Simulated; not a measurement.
A set of 12 reactions (substitution), with CCSD(T)/CBS values in kJ/mol:

```csv
reaction,ΔE
`FC(F)OC(F)F` + `CC(O)F` → `CC(F)OC(F)F` + `OC(F)F`,-27.3
`C[O][Sn][O]C` + `[OH][Al]1[CH2][NH]1` → `C[O][Al]1[CH2][NH]1` + `C[O][Sn][OH]`,-1.7
`BOC(C)F` + HCl → `BOC(F)Cl` + CH₄,35.4
`C[B-]1(F)OC(C(F)(F)F)=CC(C(F)(F)F)=[O+]1` + `[OH][Al]([Cl])[Cl]` → `FC(F)(F)C1=CC(C(F)(F)F)=[O+][Al-]([Cl])([Cl])[O]1` + `CB(O)F`,-127.1
`C=C([SiH3])C[SiH3]` + `NBF` → `C=C([SiH3])NBF` + `C[SiH3]`,8.8
`Fc1ccc[nH]1` + HCl → `Clc1ccc[nH]1` + H–F,-31.1
`COC1(O)BC1` + H–F → `OC1(F)BC1` + CH₃OH,28.8
`C[Si](F)(F)F` + `C[NH][GeH3]` → `C[N](C)[GeH3]` + `F[SiH](F)F`,84.6
`C[NH][In]([CH3])[F]` + `[CH3][SnH]([OH])[OH]` → `C[O][SnH]([CH3])[OH]` + `C[NH][InH][F]`,93.4
`FCF` + `C#CCO` → `C#CCOCF` + H–F,-21.3
`BCCBC` + `C=N` → `BCN=C` + `CBC`,2.6
`[SiH3]C[S][GaH2]` + `[CH3][AlH][OH]` → `[CH3][AlH][O]C[SiH3]` + `[SH][GaH2]`,59.9
```

Program: an electronic-structure code. Geometries: PBE0-D4/def2-TZVP. ΔE: electronic, gas phase. CCSD(T)/CBS is the MP2 limit (def2-TZVPP, def2-QZVPP) plus CCSD(T) − MP2 in def2-TZVPP, frozen cores. This one scheme is used for every species. Functionals use def2-TZVPP. B3LYP here is the variant with VWN-RPA as its local correlation; programs differ in this. def2 core potentials past Kr. For Ga, Ge, In, Sn outer-core shells are correlated without core-valence functions, which leaves a few kJ/mol of doubt a bond. Scalar relativity is left out up to krypton. Each species was taken in one conformer, which may not be the lowest.

(1) Give the mean, mean absolute and largest difference (level minus CCSD(T)/CBS, kJ/mol) for: PBE-D4, PBE0-D4, B3LYP-D4, ωB97X-V, B2PLYP, PBE, r2SCAN, SCS-MP2/def2-TZVPP, CCSD(T)/def2-TZVPP, HF/def2-QZVPP, MP2/def2-QZVPP, SCS-MP2/def2-QZVPP, MP2/CBS(def2), CCSD/CBS(def2). (Estimate.)

The largest T1 diagnostic in the set is 0.017, for `C[O][Sn][OH]` (customary mark 0.02).

CCSD(T)/CBS is a level of theory with its own doubt, and the functionals carry their triple-zeta basis error, so these figures describe this set and don't rank the functionals.

Results:

(1) The calculation gave: 
```csv
level,mean,mean absolute,largest
PBE-D4,-2.1,6.2,-12.1
PBE0-D4,-1.7,5.3,8.1
B3LYP-D4,-3.5,6.9,11.2
ωB97X-V,-2.3,6.4,15.1
B2PLYP,-2.3,5.8,-10.8
PBE,-2.3,8.8,-14.6
r2SCAN,-2.1,7.5,13.8
SCS-MP2/def2-TZVPP,-0.9,2.0,-5.6
CCSD(T)/def2-TZVPP,-0.2,2.4,6.8
HF/def2-QZVPP,-5.3,14.6,-29.3
MP2/def2-QZVPP,0.6,4.1,-13.2
SCS-MP2/def2-QZVPP,-0.9,1.6,-4.3
MP2/CBS(def2),0.8,4.8,-16.0
CCSD/CBS(def2),-0.2,2.1,-4.2
```

Wall-clock times of runs on species here (2 to 20 atoms): PBE-D4/def2-TZVPP single point (45 runs), 0.2 to 39 s each on 2 to 11 threads, plus one NVIDIA H100 GPU for 4 of the runs; wB97X-V/def2-TZVPP single point (45 runs), 0.4 to 28 s each on 2 to 11 threads, plus one NVIDIA H100 GPU for 4 of the runs; MP2/def2-QZVPP single point (35 runs), 4.2 to 53 s each on 2 to 11 threads, plus one NVIDIA H100 GPU for 6 of the runs; PBE0-D4/def2-TZVP vibrational analysis (34 runs), 1.2 s to 4.7 min each on 2 to 4 threads, plus one NVIDIA H100 GPU for one of the runs. They ran on various AMD EPYC, Arm Neoverse and Intel Xeon processors (where recorded). Some hosts and some GPUs were shared with other jobs. The program was a development build.
